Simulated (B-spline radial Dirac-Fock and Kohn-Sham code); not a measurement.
Form factor and incoherent scattering function of Cf⁸⁸⁺

System: the Cf⁸⁸⁺ ion, configuration [He] 2s2 2p6.

These are calculated numbers from a radial B-spline solver; the model is relativistic Hartree-Fock (Dirac-Fock) wave functions, averaged over the configuration. f₀ is the Fourier transform of the spherical electron density, S the Waller-Hartree incoherent function, and s = sin θ/λ.

| s (Å⁻¹) | f₀ | S |
| --- | --- | --- |
| 0 | 10.000 | 0.000 |
| 0.05 | 10.000 | 0.001 |
| 0.1 | 9.998 | 0.002 |
| 0.15 | 9.996 | 0.005 |
| 0.2 | 9.993 | 0.008 |
| 0.25 | 9.989 | 0.013 |
| 0.3 | 9.984 | 0.019 |
| 0.35 | 9.979 | 0.025 |
| 0.4 | 9.972 | 0.033 |
| 0.45 | 9.965 | 0.042 |
| 0.5 | 9.957 | 0.052 |
| 0.6 | 9.938 | 0.074 |
| 0.7 | 9.916 | 0.101 |
| 0.8 | 9.890 | 0.131 |
| 0.9 | 9.861 | 0.165 |
| 1 | 9.829 | 0.204 |
| 1.1 | 9.794 | 0.245 |
| 1.2 | 9.756 | 0.291 |
| 1.4 | 9.669 | 0.392 |
| 1.6 | 9.571 | 0.507 |
| 1.8 | 9.462 | 0.635 |
| 2 | 9.342 | 0.774 |
| 2.5 | 8.999 | 1.165 |
| 3 | 8.604 | 1.607 |
| 3.5 | 8.169 | 2.081 |
| 4 | 7.706 | 2.573 |
| 5 | 6.745 | 3.560 |
| 6 | 5.801 | 4.485 |

f₀ starts at the number of electrons, 10. The sum of ⟨r²⟩ over the electrons is 0.02344 bohr².
